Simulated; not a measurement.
Ionisation of neutral einsteinium, [Rn] 5f11 7s2, to [Rn] 5f11 7s1 as the strength of local exchange is varied. All-electron calculation, scalar-relativistic Kohn-Sham, Slater X-alpha exchange (alpha = 2/3 is LDA exchange), no correlation, spin-polarised, spherical densities, finite nucleus; open shells are filled with parallel spins first (spin-orbit coupling, left out, can overturn this in heavy ions); Fermi nuclear charge, rms radius 5.85 fm (estimated from 0.836 A^(1/3) + 0.57 fm). Program: a radial shooting solver on a logarithmic mesh with Libxc functionals.

alpha  E(Es) (hartree)  exchange (hartree)  IE (eV)  -e of the level emptied (eV)  <r> of it (bohr)
0.574      -33695.7236           -440.9096    5.167                    2.864 (7s)             4.107
0.667      -33767.9160           -513.5234    5.566                    3.270 (7s)             4.000
0.784      -33858.9739           -605.3358    6.099                    3.824 (7s)             3.872
0.898      -33947.9482           -695.2854    6.650                    4.403 (7s)             3.754
0.967      -34001.9211           -749.9636    6.997                    4.772 (7s)             3.686
0.979      -34011.3170           -759.4910    7.058                    4.837 (7s)             3.675
1.022      -34045.0078           -793.6745    7.280                    5.075 (7s)             3.634

NIST Atomic Spectra Database: 6.368 eV (measured). The Delta-SCF value meets it near alpha = 0.84. Open shells are spherical and high-spin; term and fine-structure splittings are not resolved. Spin-orbit splitting is averaged out at the scalar-relativistic level.

Time and hardware: 14 timed runs behind this needed 0.41 to 1.1 s of wall time each (median 0.42 s), on one thread (processor not recorded).
